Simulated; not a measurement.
Reactions of C3H6SSi (`CC#CS[SiH3]`).

Calculated with an electronic-structure code (gas phase, PBE0-D4/def2-TZVP geometries, no zero-point term in ΔE). CCSD(T)/CBS is the MP2 limit (def2-TZVPP, def2-QZVPP) plus CCSD(T) − MP2 in def2-TZVPP, frozen cores. This one scheme is used for every species. Functionals use def2-TZVPP. For Br, Ga, Ge outer-core shells are correlated without core-valence functions, which leaves a few kJ/mol of doubt a bond. Scalar relativity is left out up to krypton. One conformer a species, not always the lowest.

| reaction | ωB97X-V (kJ/mol) | HF/CBS(def2) (kJ/mol) | CCSD(T)/CBS(def2) (kJ/mol) |
| --- | --- | --- | --- |
| `CC#CS[SiH3]` + `OC(O)(O)F` → `OC(O)(F)O[SiH3]` + `CC#CS` | -28 | -44 | -26 |
| `CC#CS[SiH3]` + `[SH][GeH3]` → `CC#C[S][GeH3]` + `[SiH3]S` | -2 | -1 | -2 |
| `CC#CS[SiH3]` + `C[SiH2]F` → `F[SiH2]C[SiH3]` + `CC#CS` | 56 | 59 | 58 |
| `CC#CS[SiH3]` + `[SiH3]Cl` → `CC#C[SiH2]Cl` + `[SiH3]S` | -79 | -89 | -83 |
| `CC#CS[SiH3]` + `C=C[SiH](C)O` → `C=C[SiH](C)O[SiH3]` + `CC#CS` | -49 | -71 | -49 |
| `CC#CS[SiH3]` + `[OH][Ga]([Br])[Br]` → `[SiH3][O][Ga]([Br])[Br]` + `CC#CS` | -39 | -63 | -39 |
| `CC#CS[SiH3]` + `[NH2][AlH][SiH2]S` → `CS[SiH2][AlH][NH2]` + `C#CS[SiH3]` | 38 | 47 | 34 |
| `CC#CS[SiH3]` + `[OH][GeH3]` → `[SiH3][O][GeH3]` + `CC#CS` | -43 | -66 | -42 |
| `CC#CS[SiH3]` + `CNCS` → `CNCS[SiH3]` + `CC#CS` | -7 | -2 | -7 |
| `CC#CS[SiH3]` + `COB(O)S` → `COB(S)OC` + `C#CS[SiH3]` | 74 | 71 | 75 |

Largest T1 diagnostic: 0.013, for `C#CS[SiH3]`.

Wall times of runs on species here (5 to 16 atoms): PBE0-D4/def2-TZVPP single point (24 runs), 0.4 to 12 s each on 2 to 4 threads, plus one NVIDIA H100 GPU for 2 of the runs; PBE0-D4/def2-TZVP vibrational analysis (16 runs), 11 s to 7.6 min each on 2 to 4 threads, plus one NVIDIA H100 GPU for 2 of the runs. They ran on various AMD EPYC, Arm Neoverse and Intel Xeon processors (where recorded). Some hosts and some GPUs were shared with other jobs. The program was a development build.
